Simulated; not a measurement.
# Molecular dynamics of ClGaH6Si

The input (input.yaml):

```yaml
crystal:
  periodic: [false, false, false]
  atoms:
    - { symbol: Ga, position_ang: [-0.118251, -0.276386, -0.013707] }
    - { symbol: Cl, position_ang: [0.326335, 0.5542, 2.364935] }
    - { symbol: H, position_ang: [1.180903, 0.077927, -0.820481] }
    - { symbol: H, position_ang: [-1.636398, 0.028004, -0.269786] }
    - { symbol: Si, position_ang: [0.134541, -2.68557, 0.953127] }
    - { symbol: H, position_ang: [-0.255464, -3.314172, -0.362291] }
    - { symbol: H, position_ang: [1.524634, -3.138033, 1.290486] }
    - { symbol: H, position_ang: [-0.825643, -3.181559, 1.995003] }
    - { symbol: H, position_ang: [0.234743, -0.887811, 1.768014] }
basis:
  gaussian: { orbitals: def2-SVP }
hamiltonian:
  xc: blyp
md:
  timestep: 0.5
  n_steps: 200
  ensemble: nve
  temperature: 300.0
  initial_velocities: maxwell_boltzmann
  seed: 4995
```

Run as:

```bash
$ dft run input.yaml --threads 2 --pin off --max-ram 3072MiB --backend cpu --events-out ev --progress --plain --runs-dir out
```

It starts at the highest image of a converged band, a first-order saddle point between two minima.

Output, in part (one step line in 4, the closing report, with atoms numbered from 0):

```
md step     0: t =     0.00 fs  T =   300.0 K  F+E_penalty+E_count = -72863.03235142 eV  E_kin = 0.271446 eV  conserved = -72862.76090542 eV  (24 SCF iters)
md step     4: t =     2.00 fs  T =   261.1 K  F+E_penalty+E_count = -72862.99685958 eV  E_kin = 0.236245 eV  conserved = -72862.76061458 eV  (29 SCF iters)
md step     8: t =     4.00 fs  T =   204.3 K  F+E_penalty+E_count = -72862.94524167 eV  E_kin = 0.184875 eV  conserved = -72862.76036640 eV  (29 SCF iters)
md step    12: t =     6.00 fs  T =   190.5 K  F+E_penalty+E_count = -72862.93289673 eV  E_kin = 0.172380 eV  conserved = -72862.76051684 eV  (29 SCF iters)
md step    16: t =     8.00 fs  T =   185.1 K  F+E_penalty+E_count = -72862.92825014 eV  E_kin = 0.167482 eV  conserved = -72862.76076774 eV  (26 SCF iters)
md step    20: t =    10.00 fs  T =   134.4 K  F+E_penalty+E_count = -72862.88213936 eV  E_kin = 0.121587 eV  conserved = -72862.76055203 eV  (28 SCF iters)
md step    24: t =    12.00 fs  T =    92.0 K  F+E_penalty+E_count = -72862.84351337 eV  E_kin = 0.083277 eV  conserved = -72862.76023656 eV  (21 SCF iters)
md step    28: t =    14.00 fs  T =   124.6 K  F+E_penalty+E_count = -72862.87330245 eV  E_kin = 0.112727 eV  conserved = -72862.76057536 eV  (28 SCF iters)
md step    32: t =    16.00 fs  T =   160.2 K  F+E_penalty+E_count = -72862.90572873 eV  E_kin = 0.144965 eV  conserved = -72862.76076414 eV  (29 SCF iters)
md step    36: t =    18.00 fs  T =   150.0 K  F+E_penalty+E_count = -72862.89623922 eV  E_kin = 0.135721 eV  conserved = -72862.76051847 eV  (25 SCF iters)
md step    40: t =    20.00 fs  T =   147.9 K  F+E_penalty+E_count = -72862.89420016 eV  E_kin = 0.133845 eV  conserved = -72862.76035557 eV  (30 SCF iters)
md step    44: t =    22.00 fs  T =   192.8 K  F+E_penalty+E_count = -72862.93498068 eV  E_kin = 0.174425 eV  conserved = -72862.76055592 eV  (30 SCF iters)
md step    48: t =    24.00 fs  T =   235.5 K  F+E_penalty+E_count = -72862.97391219 eV  E_kin = 0.213085 eV  conserved = -72862.76082703 eV  (28 SCF iters)
md step    52: t =    26.00 fs  T =   218.6 K  F+E_penalty+E_count = -72862.95838151 eV  E_kin = 0.197802 eV  conserved = -72862.76057946 eV  (27 SCF iters)
md step    56: t =    28.00 fs  T =   200.7 K  F+E_penalty+E_count = -72862.94196309 eV  E_kin = 0.181628 eV  conserved = -72862.76033518 eV  (27 SCF iters)
md step    60: t =    30.00 fs  T =   234.4 K  F+E_penalty+E_count = -72862.97278472 eV  E_kin = 0.212120 eV  conserved = -72862.76066449 eV  (28 SCF iters)
md step    64: t =    32.00 fs  T =   252.1 K  F+E_penalty+E_count = -72862.98885723 eV  E_kin = 0.228137 eV  conserved = -72862.76072044 eV  (28 SCF iters)
md step    68: t =    34.00 fs  T =   235.6 K  F+E_penalty+E_count = -72862.97368531 eV  E_kin = 0.213208 eV  conserved = -72862.76047690 eV  (28 SCF iters)
md step    72: t =    36.00 fs  T =   241.2 K  F+E_penalty+E_count = -72862.97866331 eV  E_kin = 0.218274 eV  conserved = -72862.76038956 eV  (27 SCF iters)
md step    76: t =    38.00 fs  T =   290.2 K  F+E_penalty+E_count = -72863.02318584 eV  E_kin = 0.262596 eV  conserved = -72862.76059008 eV  (28 SCF iters)
md step    80: t =    40.00 fs  T =   333.2 K  F+E_penalty+E_count = -72863.06224942 eV  E_kin = 0.301487 eV  conserved = -72862.76076199 eV  (28 SCF iters)
md step    84: t =    42.00 fs  T =   335.4 K  F+E_penalty+E_count = -72863.06396264 eV  E_kin = 0.303498 eV  conserved = -72862.76046458 eV  (27 SCF iters)
md step    88: t =    44.00 fs  T =   361.9 K  F+E_penalty+E_count = -72863.08781531 eV  E_kin = 0.327454 eV  conserved = -72862.76036151 eV  (26 SCF iters)
md step    92: t =    46.00 fs  T =   433.7 K  F+E_penalty+E_count = -72863.15306554 eV  E_kin = 0.392385 eV  conserved = -72862.76068031 eV  (26 SCF iters)
md step    96: t =    48.00 fs  T =   482.9 K  F+E_penalty+E_count = -72863.19759126 eV  E_kin = 0.436972 eV  conserved = -72862.76061946 eV  (27 SCF iters)
md step   100: t =    50.00 fs  T =   519.0 K  F+E_penalty+E_count = -72863.23003337 eV  E_kin = 0.469639 eV  conserved = -72862.76039470 eV  (26 SCF iters)
md step   104: t =    52.00 fs  T =   590.8 K  F+E_penalty+E_count = -72863.29512374 eV  E_kin = 0.534555 eV  conserved = -72862.76056917 eV  (28 SCF iters)
md step   108: t =    54.00 fs  T =   662.0 K  F+E_penalty+E_count = -72863.35988972 eV  E_kin = 0.598991 eV  conserved = -72862.76089826 eV  (27 SCF iters)
md step   112: t =    56.00 fs  T =   663.2 K  F+E_penalty+E_count = -72863.36092179 eV  E_kin = 0.600077 eV  conserved = -72862.76084490 eV  (27 SCF iters)
md step   116: t =    58.00 fs  T =   616.3 K  F+E_penalty+E_count = -72863.31811681 eV  E_kin = 0.557620 eV  conserved = -72862.76049707 eV  (27 SCF iters)
md step   120: t =    60.00 fs  T =   596.7 K  F+E_penalty+E_count = -72863.30054094 eV  E_kin = 0.539882 eV  conserved = -72862.76065934 eV  (28 SCF iters)
md step   124: t =    62.00 fs  T =   566.1 K  F+E_penalty+E_count = -72863.27309888 eV  E_kin = 0.512246 eV  conserved = -72862.76085328 eV  (28 SCF iters)
md step   128: t =    64.00 fs  T =   478.2 K  F+E_penalty+E_count = -72863.19315911 eV  E_kin = 0.432677 eV  conserved = -72862.76048173 eV  (28 SCF iters)
md step   132: t =    66.00 fs  T =   404.1 K  F+E_penalty+E_count = -72863.12598338 eV  E_kin = 0.365593 eV  conserved = -72862.76039073 eV  (25 SCF iters)
md step   136: t =    68.00 fs  T =   378.1 K  F+E_penalty+E_count = -72863.10253837 eV  E_kin = 0.342099 eV  conserved = -72862.76043889 eV  (27 SCF iters)
md step   140: t =    70.00 fs  T =   390.9 K  F+E_penalty+E_count = -72863.11424438 eV  E_kin = 0.353679 eV  conserved = -72862.76056515 eV  (28 SCF iters)
md step   144: t =    72.00 fs  T =   410.9 K  F+E_penalty+E_count = -72863.13252233 eV  E_kin = 0.371827 eV  conserved = -72862.76069509 eV  (27 SCF iters)
md step   148: t =    74.00 fs  T =   414.3 K  F+E_penalty+E_count = -72863.13534994 eV  E_kin = 0.374899 eV  conserved = -72862.76045105 eV  (27 SCF iters)
md step   152: t =    76.00 fs  T =   452.9 K  F+E_penalty+E_count = -72863.17024313 eV  E_kin = 0.409812 eV  conserved = -72862.76043078 eV  (27 SCF iters)
md step   156: t =    78.00 fs  T =   522.4 K  F+E_penalty+E_count = -72863.23355050 eV  E_kin = 0.472660 eV  conserved = -72862.76089054 eV  (27 SCF iters)
md step   160: t =    80.00 fs  T =   526.6 K  F+E_penalty+E_count = -72863.23719006 eV  E_kin = 0.476461 eV  conserved = -72862.76072881 eV  (28 SCF iters)
md step   164: t =    82.00 fs  T =   497.2 K  F+E_penalty+E_count = -72863.21030667 eV  E_kin = 0.449901 eV  conserved = -72862.76040562 eV  (28 SCF iters)
md step   168: t =    84.00 fs  T =   509.9 K  F+E_penalty+E_count = -72863.22200309 eV  E_kin = 0.461411 eV  conserved = -72862.76059218 eV  (28 SCF iters)
md step   172: t =    86.00 fs  T =   526.3 K  F+E_penalty+E_count = -72863.23698713 eV  E_kin = 0.476181 eV  conserved = -72862.76080582 eV  (28 SCF iters)
md step   176: t =    88.00 fs  T =   498.3 K  F+E_penalty+E_count = -72863.21152264 eV  E_kin = 0.450900 eV  conserved = -72862.76062243 eV  (27 SCF iters)
md step   180: t =    90.00 fs  T =   459.3 K  F+E_penalty+E_count = -72863.17609462 eV  E_kin = 0.415543 eV  conserved = -72862.76055132 eV  (27 SCF iters)
md step   184: t =    92.00 fs  T =   430.5 K  F+E_penalty+E_count = -72863.15003063 eV  E_kin = 0.389487 eV  conserved = -72862.76054395 eV  (27 SCF iters)
md step   188: t =    94.00 fs  T =   414.4 K  F+E_penalty+E_count = -72863.13555598 eV  E_kin = 0.374987 eV  conserved = -72862.76056930 eV  (27 SCF iters)
md step   192: t =    96.00 fs  T =   404.3 K  F+E_penalty+E_count = -72863.12645045 eV  E_kin = 0.365824 eV  conserved = -72862.76062656 eV  (28 SCF iters)
md step   196: t =    98.00 fs  T =   390.7 K  F+E_penalty+E_count = -72863.11399647 eV  E_kin = 0.353517 eV  conserved = -72862.76047971 eV  (28 SCF iters)
md step   200: t =   100.00 fs  T =   407.3 K  F+E_penalty+E_count = -72863.12894475 eV  E_kin = 0.368493 eV  conserved = -72862.76045152 eV  (25 SCF iters)
Total energy: -72863.12932601 eV, -2677.6706143281 hartree
Atom 0 at    -0.122167    -0.436479    -0.175143 Å, force     0.320023     1.523069     0.407751 eV/Å
Atom 1 at     0.353993     0.731550     2.767331 Å, force     0.395818     0.497725    -0.565867 eV/Å
Atom 2 at     1.144539     0.518975    -0.523076 Å, force    -0.244337    -0.304579    -0.120866 eV/Å
Atom 3 at    -1.547599     0.293582    -0.312144 Å, force     0.114880    -0.289400    -0.141732 eV/Å
Atom 4 at     0.130699    -2.575711     0.776367 Å, force    -0.129830    -1.771763    -0.412363 eV/Å
Atom 5 at    -1.244875    -3.181577     0.557442 Å, force     0.075236    -0.044343     0.214142 eV/Å
Atom 6 at     0.994498    -3.485781    -0.140585 Å, force    -0.169068     0.448823     0.491755 eV/Å
Atom 7 at     0.491746    -2.896309     2.227387 Å, force     0.022261     0.373254    -0.375360 eV/Å
Atom 8 at    -0.210349     0.110988     3.731551 Å, force    -0.384985    -0.432786     0.502540 eV/Å
Dipole moment:    -0.063362     0.024809     0.391417 e Å
```

All steps were run. The conserved energy stayed within 0.075 meV per atom of its start (net change 0.05 meV per atom), so the integration is sound. The kinetic energy rose, since the run started high on the potential surface and went downhill. It ends in pieces (ClH + GaH5Si), so much of that is their flight and rotation, not heat. A run of 0.1 ps of so small a system gives no equilibrium averages. The orbitals stay closed-shell, which can raise the energy where a bond breaks towards radicals; this wasn't checked here.

Between its relaxed ends the band would form Ga1–Si5, Cl2–H9 and break Ga1–Cl2, Si5–H9. These pairs go: Ga1–Si5 2.61 → 2.35 Å, Cl2–H9 1.56 → 1.28 Å, Ga1–Cl2 2.56 → 3.20 Å, Si5–H9 1.98 → 4.01 Å. In the last frame they stand as after the step (other bonds may differ from the relaxed reactants and products). It ends as ClH + GaH5Si. Pairs count as bonded within 1.25 times the sum of covalent radii (0.12 Å more for H–H).

Last frame:

```xyz
9
Properties=species:S:1:pos:R:3
Ga -0.122 -0.436 -0.175
Cl 0.354 0.732 2.767
H 1.145 0.519 -0.523
H -1.548 0.294 -0.312
Si 0.131 -2.576 0.776
H -1.245 -3.182 0.557
H 0.995 -3.486 -0.141
H 0.492 -2.896 2.227
H -0.210 0.111 3.732
```

The run took 3.9 min on 2 threads of Intel(R) Xeon(R) Platinum 8488C (Sapphire Rapids) (shared host), peak memory 0.15 GiB.
